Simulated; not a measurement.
Values are calculated unless marked as measured or tabulated.
Species: the einsteinium ion Es+. Configuration: [Rn] 5f11.25 7s0.75 (fractional occupations, a model configuration). Level of theory: scalar-relativistic Kohn-Sham, BP86, spin-polarised, spherical densities, finite nucleus; open shells are filled with parallel spins first (spin-orbit coupling, left out, can overturn this in heavy ions); Fermi nuclear charge, rms radius 5.85 fm (estimated from 0.836 A^(1/3) + 0.57 fm) (a radial shooting solver on a logarithmic mesh with Libxc functionals).

Local quantities along the radius. ELF = 1/(1 + alpha^2) is the electron localisation function; alpha = (tau - tau_W)/tau_unif compares the Pauli kinetic energy density with that of the uniform gas (summed over spins); -r V(r) is the screened charge that the Kohn-Sham potential of spin up presents (atomic units). tau is taken from the large components.

r (bohr),ELF,alpha,-r V(r)
0.0009641,1.000,0.01949,98.34
0.001328,0.999,0.02379,98.07
0.001814,0.999,0.03035,97.70
0.002498,0.998,0.04163,97.19
0.00344,0.996,0.06227,96.50
0.004737,0.989,0.1041,95.58
0.006524,0.962,0.1989,94.38
0.008984,0.842,0.4325,92.79
0.01227,0.536,0.9301,90.80
0.0169,0.336,1.405,88.18
0.02328,0.483,1.035,84.91
0.03206,0.722,0.6211,80.84
0.04415,0.688,0.6734,75.84
0.06079,0.385,1.263,69.86
0.08305,0.474,1.054,63.15
0.1144,0.702,0.6523,55.44
0.1575,0.409,1.201,47.03
0.2169,0.474,1.054,38.39
0.2987,0.710,0.6396,30.01
0.4114,0.357,1.343,22.47
0.5665,0.514,0.9717,16.08
0.7739,0.594,0.8264,10.79
1.066,0.437,1.135,6.738
1.468,0.517,0.9657,4.168
2.021,0.396,1.235,2.721
2.784,0.133,2.553,2.005
3.833,0.140,2.478,1.692
5.237,0.287,1.574,1.462
7.212,0.164,2.259,1.246
9.932,0.009,10.41,1.187

On this mesh the ELF has minima near r = 0.017, 0.071, 0.18, 0.48, 1.1, 3.3 bohr, which separate the shells, and maxima near 0.038 (0.75), 0.11 (0.70), 0.30 (0.71), 0.66 (0.64), 1.5 (0.52), 5.2 (0.29).

The calculation behind this needed 0.51 s (wall time) on one thread (processor not recorded).
